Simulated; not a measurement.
Harmonic frequencies (cm⁻¹) at PBE0-D4/def2-TZVP from the program: 97, 146, 269, 283, 459, 486, 513, 879, 960, 1138, 1214, 1369, 1449, 1458, 1941, 3020, 3087, 3115.

Q: Which molecule is it?
A. `O=CB(O)O`
B. `NC[SeH]`
C. `[CH3][SbH][OH]`
D. `C[C](=S)[ZnH]`

A: D.

Wall-clock times of runs on species here: PBE0-D4/def2-TZVP vibrational analysis (4 runs), 63 s to 1.9 min each. They ran on 2 to 4 threads of various Arm Neoverse and Intel Xeon processors. Shared hosts; development build.
